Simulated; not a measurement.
Isolated molecules relaxed with PBE0-D4/def2-TZVP; ΔE leaves out vibrations. CCSD(T)/CBS is the MP2 limit (def2-TZVPP, def2-QZVPP) plus CCSD(T) − MP2 in def2-TZVPP, frozen cores. This one scheme is used for every species. DFT in def2-TZVPP. One conformer a species, not always the lowest.

Consider the ligand exchange at a B–C bond: `BCBC` + `[SiH3]N[SiH3]` → `CBN([SiH3])[SiH3]` + `BC`.

```tsv
species	ωB97M-V energy (Eh)
`BCBC`	-130.66005
`[SiH3]N[SiH3]`	-637.94154
`CBN([SiH3])[SiH3]`	-702.72891
`BC`	-65.90998
```

(1) Work out ΔE.

Largest T1 diagnostic among the species: 0.012.

Results:

(1) ΔE = (-702.72891) + (-65.90998) − (-130.66005) − (-637.94154) = -0.03730 Eh = -1.01 eV. CCSD(T)/CBS gives -1.02 eV.

The D4 term adds −0.07 eV with B3LYP and −0.04 eV with PBE0; it sums over pairs of atoms, weighted by their polarisabilities, and B3LYP, whose exchange is more repulsive, gets the larger term. In def2-TZVPP, CCSD(T) changes the Hartree–Fock value by −0.07 eV (the triples alone add −0.02 eV) and MP2 changes it by −0.08 eV. At CCSD(T), def2-SVP lies −0.11 eV from the extrapolated value and def2-TZVPP −0.02 eV.

B3LYP here is the variant with VWN-RPA as its local correlation; programs differ in this.

Wall-clock times of runs on species here: PBE0-D4/def2-TZVP vibrational analysis (4 runs), 38 s to 3.5 min each. They ran on 2 threads of AMD EPYC 7R13 or Arm Neoverse V1 (where recorded), plus one NVIDIA H100 GPU for one of the runs. Some shared hosts and GPUs; development build.
